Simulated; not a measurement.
Reactions of H₇InSi₂ (`[SiH3][SiH2][InH2]`).

Calculated with an electronic-structure code (gas phase, PBE0-D4/def2-TZVP geometries, no zero-point term in ΔE). CCSD(T)/CBS is the MP2 limit (def2-TZVPP, def2-QZVPP) plus CCSD(T) − MP2 in def2-TZVPP, frozen cores. This one scheme is used for every species. DFT in def2-TZVPP. def2 core potentials past Kr. For In, Sb, Sc outer-core shells are correlated without core-valence functions, which leaves a few kJ/mol of doubt a bond. Scalar relativity is left out up to krypton. Each species was taken in one conformer, which may not be the lowest.

```
                                                                                reaction  ωB97X-V (kJ/mol)  PBE-D4 (kJ/mol)
`[SiH3][SiH2][InH2]` + `[OH][Sc]([Cl])[Cl]` → `[SiH3][O][Sc]([Cl])[Cl]` + `[SiH3][InH2]`               -93              -71
                       `[SiH3][SiH2][InH2]` + `N=C=O` → `O=C=[N][InH2]` + `[SiH3][SiH3]`               -46              -25
                               `[SiH3][SiH2][InH2]` + `BN` → `BN[SiH2][SiH3]` + `[InH3]`                 5               24
        `[SiH3][SiH2][InH2]` + `[NH2][SbH][OH]` → `[OH][SbH][NH][SiH3]` + `[SiH3][InH2]`               -48              -30
               `[SiH3][SiH2][InH2]` + `N[SiH](O)S` → `N[SiH](O)S[SiH3]` + `[SiH3][InH2]`               -51              -41
                  `[SiH3][SiH2][InH2]` + `N=C(O)O` → `[OH][InH2]` + `N=C(O)[SiH2][SiH3]`               -15              -11
```

(1) Give the CCSD(T)/CBS values in the same order. (An estimate is asked.)

Largest T1 diagnostic: 0.018, for `N=C=O`.

## Answers

(1) The calculation gave: -97, -46, 12, -49, -51, -29 kJ/mol.

Wall-clock times of runs on species here (4 to 12 atoms): PBE-D4/def2-TZVPP single point (17 runs), 0.7 to 4 s each; PBE0-D4/def2-TZVP vibrational analysis (15 runs), 9 s to 3 min each. They ran on 2 to 4 threads of various AMD EPYC, Arm Neoverse and Intel Xeon processors (where recorded). Some hosts were shared, so the times are rough. The program was a development build.
